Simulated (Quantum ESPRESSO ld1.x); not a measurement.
Problem. All-electron atom: Np III in [Rn] 5f5 (the NIST ground configuration). All-electron calculation, non-relativistic Kohn-Sham, PBE, spin-unpolarised, spherical densities, point nucleus; relativity is left out, which matters for an element this heavy. Program: ld1.x of Quantum ESPRESSO 7.5. Some entries of the table are withheld. Estimate them.

orbital  occ.  eigenvalue (hartree)  <r^2> (bohr^2)
1s          2              -3775.81       0.0003531
2s          2                   (1)        0.005418
2p          6              -635.318        0.003977
3s          2              -166.121         0.03260
3p          6                   (2)         0.02972
3d         10              -136.461         0.02246
4s          2              -42.2863          0.1461
4p          6              -37.4970          0.1465
4d         10              -28.5650          0.1451
4f         14              -16.1804          0.1361
5s          2              -9.43433          0.6169
5p          6              -7.57391          0.6733
5d         10                   (3)             (4)
6s          2              -1.69835             (5)
6p          6                   (6)           4.027
5f          5              -0.70641           2.053

Solution. 
(1) 2s eigenvalue (hartree): -656.419
(2) 3p eigenvalue (hartree): -155.780
(3) 5d eigenvalue (hartree): -4.32360
(4) 5d <r^2> (bohr^2): 0.8433
(5) 6s <r^2> (bohr^2): 3.153
(6) 6p eigenvalue (hartree): -1.19425

Run time: the run behind this took 0.67 s of wall time on one thread (processor not recorded).
